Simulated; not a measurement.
`[SiH3][CH2][AlH][Br]` and `[NH2][AlH][CH2][SiH3]` differ in one atom or group.

PBE0-D4/def2-TZVP geometries, multiplicity 1. Each molecule was computed in one conformer, which needn't be the lowest.

Scalar relativity is left out up to krypton. Spin–orbit coupling is left out; it splits and shifts lone-pair levels of the heavy atoms by tenths of an eV.

| property | `[SiH3][CH2][AlH][Br]` |
| --- | --- |
| HOMO energy (PBE0/def2-TZVPP) / eV | -8.07 |
| HOMO–LUMO gap (PBE/def2-TZVPP) / eV | 4.66 |
| HOMO–LUMO gap (B3LYP/def2-TZVPP) / eV | 6.22 |
| LUMO energy (B3LYP/def2-TZVPP) / eV | -1.62 |
| HOMO–LUMO gap (PBE0/def2-TZVPP) / eV | 6.64 |
| LUMO energy (PBE/def2-TZVPP) / eV | -2.18 |

Give the same properties after the change, and the shifts. (Best estimate.)

Computed: 
| property | `[NH2][AlH][CH2][SiH3]` | shift |
| --- | --- | --- |
| HOMO energy (PBE0/def2-TZVPP) / eV | -7.49 | 0.58 |
| HOMO–LUMO gap (PBE/def2-TZVPP) / eV | 4.98 | 0.32 |
| HOMO–LUMO gap (B3LYP/def2-TZVPP) / eV | 6.65 | 0.43 |
| LUMO energy (B3LYP/def2-TZVPP) / eV | -0.60 | 1.02 |
| HOMO–LUMO gap (PBE0/def2-TZVPP) / eV | 7.09 | 0.45 |
| LUMO energy (PBE/def2-TZVPP) / eV | -1.16 | 1.02 |

With PBE0 the HOMO rises by 0.58 eV and the LUMO rises by 1.03 eV, so the gap widens by about 0.45 eV. PBE moves the HOMO by 0.70 eV and ωB97M-V by 0.34 eV.

B3LYP here is the variant with VWN-RPA as its local correlation; programs differ in this.

Positive LUMOs are unbound, so they and the gaps depend on the basis.

Wall-clock times of runs on species here (10 to 12 atoms): PBE0-D4/def2-TZVPP single point (2 runs), 3.6 s each; B97M-V/def2-TZVPP single point, 6 s; wB97M-V/def2-TZVPP single point (2 runs), 10 to 14 s each; PBE0-D4/def2-TZVP relaxation (2 runs), 44 s to 1.9 min each; PBE0-D4/def2-TZVP vibrational analysis, 2.4 min. They ran on 4 threads of Arm Neoverse V1 or virtual AMD Turin. The hosts were shared with other jobs. The program was a development build.
